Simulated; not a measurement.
Problem. These are the eigenvalues of the occupied orbitals of an atom or ion with whole-number occupations (Ry). All-electron calculation, Dirac Kohn-Sham, PBE, spin-unpolarised, spherical densities, finite nucleus; Fermi nuclear charge, rms radius of each element as measured or else 0.836 A^(1/3) + 0.57 fm. Program: a radial shooting solver on a logarithmic mesh with Libxc functionals.

orbital  eigenvalue
1s1/2     -10507.10
2s1/2     -2274.144
2p1/2     -2213.376
2p3/2     -1803.916
3s1/2     -806.4946
3p1/2     -779.1971
3p3/2     -679.0737
3d3/2     -637.7246
3d5/2     -617.9682
4s1/2     -396.7386
4p1/2     -384.5547

Which element is it, and in what charge state? The configuration may be excited. Open shells, if any, fill j = l - 1/2 first.

Solution. Z = 99, einsteinium, charge +67: Es67+ in [Ar] 3d10 4s2 4p2. The list shows which subshells hold electrons but not how many an open one holds; the 1s level, -5253.5 hartree, gives Z - s = 102.5 by -(Z - s)^2/2, which with screening and relativity narrows Z to a few neighbours, and the depths of the outer levels then fix element, charge and occupations together.

Run time: the calculation behind this took 0.1 s of wall time on one thread (processor not recorded).
